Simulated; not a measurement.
Results of a calculation; reference values are marked as such.
All-electron atom: Kr2+ in [Ar] 3d10 4s2 4p3 4f1 (not the ground configuration). Level of theory: scalar-relativistic Kohn-Sham, exchange-only B88, spin-polarised, spherical densities, finite nucleus; open shells are filled with parallel spins first; Fermi nuclear charge, rms radius 4.1884 fm (a radial shooting solver on a logarithmic mesh with Libxc functionals).

Radial electron density D(r) = 4 pi r^2 rho(r):

r (bohr)  D(r) (e/bohr)   spin D(r)
0.001624          1.184  -0.0000472
0.001876          1.535  -0.0000608
0.002184          2.013  -0.0000788
0.002542          2.630   -0.000101
0.00296           3.422   -0.000129
0.003418          4.371   -0.000161
0.003979          5.628   -0.000199
0.004632          7.200   -0.000240
0.005393          9.139   -0.000280
0.006228          11.36   -0.000308
0.00725           14.15   -0.000308
0.00844           17.42   -0.000248
0.009748          20.94  -0.0000866
0.01135           25.04    0.000281
0.01321           29.39    0.000992
0.01538           33.77     0.00227
0.01776           37.67     0.00431
0.02068           41.17     0.00782
0.02407           43.63      0.0134
0.02802           44.75      0.0219
0.03236           44.43      0.0337
0.03768           42.79      0.0510
0.04386           40.35      0.0743
0.05106           38.03       0.104
0.05897           36.93       0.135
0.06865           37.80       0.169
0.07992           41.06       0.196
0.0923            45.72       0.207
0.1075            50.67       0.192
0.1251            53.46       0.146
0.1456            52.36      0.0766
0.1682            47.48      0.0103
0.1958            39.98     -0.0230
0.2279            33.15      0.0186
0.2653            29.90       0.147
0.3064            30.89       0.315
0.3567            34.41       0.459
0.4153            37.00       0.475
0.4796            35.97       0.341
0.5584            30.66       0.116
0.65              22.81     -0.0231
0.7567            15.15       0.103
0.874             9.844       0.533
1.017             6.729        1.22
1.184             5.392        1.91
1.379             4.686        2.30
1.592             3.900        2.26
1.854             2.813        1.81
2.158             1.717        1.21
2.512            0.8942       0.684
2.902            0.4508       0.378
3.378            0.2573       0.239
3.933            0.2129       0.210
4.542            0.2144       0.214
5.287            0.2048       0.205
6.155            0.1653       0.165
7.165            0.1075       0.108
8.275           0.05692      0.0569
9.634           0.02214      0.0221
11.22          0.006265     0.00626
13.06          0.001230     0.00123
15.08         0.0001786    0.000179

D(r) has 4 maxima, at r = 0.0292, 0.130, 0.432, 4.65 bohr, and minima at 0.0599, 0.274, 4.09 bohr, inside which lie 2.06, 11.04, 33.28 electrons.

The run behind this took 0.21 s on one thread of Intel Xeon Platinum 8375C. The host was shared with other jobs, which can slow a run.
